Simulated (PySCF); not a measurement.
Si(OH)(OMe) (CH₄O₂Si), SMILES O[Si]OC (connectivity only; charge and spin as stated), neutral, multiplicity 1. Heavy atoms are numbered as in [Si:1]([OH:2])[O:4][CH3:5]. Hydrogens are named by the atom that carries them.

Geometry: r2SCAN-D4/def2-SVP. One conformer was computed; it need not be the lowest.

These are CAM-B3LYP/def2-TZVPD in PySCF values and carry that method's errors.

Mulliken values depend strongly on the basis, most of all with diffuse functions as here. ESP charges are fitted to the potential on shells at 1.4 to 2.0 van der Waals radii. Atomic charges (e), one atom of each kind:

| atom | meta-Löwdin | Mulliken | IAO | ESP fit |
|---|---|---|---|---|
| Si1 | 0.77 | 0.21 | 0.84 | 0.20 |
| O2 (OH) | -0.72 | -0.40 | -0.77 | -0.49 |
| H on O2 | 0.34 | 0.31 | 0.36 | [?] |
| O4 | -0.60 | -0.29 | -0.64 | [?] |
| C5 (CH3) | -0.11 | -0.59 | -0.19 | -0.36 |
| H on C5 | 0.11 | 0.24 | 0.14 | [?] |

### Question
Fill in the missing entries. (The exact figures need the calculation; the answer reports its results.)

### Answer

- H on O2, ESP fit: 0.36
- O4, ESP fit: -0.15
- H on C5, ESP fit: 0.15
